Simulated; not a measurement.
Isolated molecules relaxed with PBE0-D4/def2-TZVP; ΔE leaves out vibrations. CCSD(T)/CBS is the MP2 limit (def2-TZVPP, def2-QZVPP) plus CCSD(T) − MP2 in def2-TZVPP, frozen cores. This one scheme is used for every species. Functionals use def2-TZVPP. One conformer a species, not always the lowest.

`C=C(S)[SiH2]Cl` + `N#CBCl` → `C=C([SiH3])S` + `N#CB(Cl)Cl`  (redistribution)

| level | ΔE (kJ/mol) |
| --- | --- |
| PBE0 | 15.0 |
| MP2/def2-TZVPP | 16.1 |
| MP2/def2-QZVPP | 19.6 |
| HF/CBS(def2) | 32.3 |

(1) What does CCSD(T)/CBS give? (Estimate.)

Largest T1 diagnostic among the species: 0.014.

Answers

(1) Computed: +21.3 kJ/mol. The listed levels differ from it by -6.3, -5.2, -1.7, 11.0 kJ/mol.

In def2-TZVPP, CCSD(T) changes the Hartree–Fock value by −15.4 kJ/mol (the triples alone add −2.8 kJ/mol) and MP2 changes it by −15.1 kJ/mol. From PBE to PBE0 (25 % exact exchange), in def2-TZVPP and without D4, ΔE moves by +5.2 kJ/mol.

CCSD(T)/CBS has its own doubt, a few kJ/mol and more with outer-core shells, so smaller differences from it don't rank the levels.

Wall times of runs on species here: PBE0-D4/def2-TZVP vibrational analysis (3 runs), 28 s to 2.9 min each. They ran on 2 threads of AMD EPYC 7R13 or Arm Neoverse V2 (where recorded). Some shared hosts; development build.
